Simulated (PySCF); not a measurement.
The same groups moved round the core (n-butane trifluoromethyl+silyl). Gas-phase values, no solvent. One relaxed conformer stands for each flexible species; it need not be the lowest. Strings in code marks are SMILES.

The four lowest singlet excitations (Tamm–Dancoff). Computed with PBE-D3(BJ)/def2-TZVP // B3LYP-D3(BJ)/def2-SVP (PySCF). Excitations are Tamm–Dancoff values on a coarser integration grid. The basis has no diffuse functions, so Rydberg states are missing or too high.

```tsv
state	energy (eV)	wavelength (nm)	oscillator strength
S1	7.39	168	0.067
S2	7.87	157	0.002
S3	7.93	156	0.000
S4	8.09	153	0.009
```

**Question.** Identify which member gives these states.
A) `CCC[C@@H]([SiH3])C(F)(F)F` (C–C–C–C torsion 176°, C–C–C–Si torsion 59°)
B) `CC[C@@H]([SiH3])CC(F)(F)F` (C–C–C–Si torsion -63°, Si–C–C–C torsion -64°)
C) `C[C@@H](CC[SiH3])C(F)(F)F` (C–C–C–C torsion -64°, C–C–C–Si torsion -177°)
D) `C[C@@H]([SiH3])CCC(F)(F)F` (Si–C–C–C torsion -63°, C–C–C–C torsion -176°)

**Answer.** C, `C[C@@H](CC[SiH3])C(F)(F)F` (C–C–C–C torsion -64°, C–C–C–Si torsion -177°)
